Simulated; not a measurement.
The input (input.yaml):

```yaml
crystal:
  periodic: [false, false, false]
  atoms:
    - { symbol: Sn, position_ang: [-1.13953, 0.137281, 0.5554] }
    - { symbol: H, position_ang: [1.56786, 0.200421, 1.702453] }
    - { symbol: C, position_ang: [2.201157, 0.043435, 0.804021] }
    - { symbol: H, position_ang: [1.905853, -0.897255, 0.30108] }
    - { symbol: H, position_ang: [2.060165, 0.888266, 0.104993] }
    - { symbol: H, position_ang: [3.258688, -0.010676, 1.130597] }
    - { symbol: Cl, position_ang: [-0.590658, 1.763781, -1.170361] }
    - { symbol: O, position_ang: [-0.724614, -1.495569, -0.606716] }
    - { symbol: H, position_ang: [-0.900021, -2.327485, -0.117266] }
basis:
  gaussian: { orbitals: def2-SVP }
hamiltonian:
  xc: blyp
  dispersion: d4
relax:
  f_tol: 0.03
  max_steps: 50
output:
  orbitals: {}
```

Run as:

```bash
$ dft run input.yaml --threads 2 --pin off --max-ram 3072MiB --backend cpu --events-out ev --progress --plain --runs-dir out
```

Hardware: 2 threads of Arm Neoverse N1 (shared host).

**Question.** Roughly how long does this run take, and how much memory?

**Answer.** 31 s, with a peak of 0.15 GiB, for 9 ionic steps.
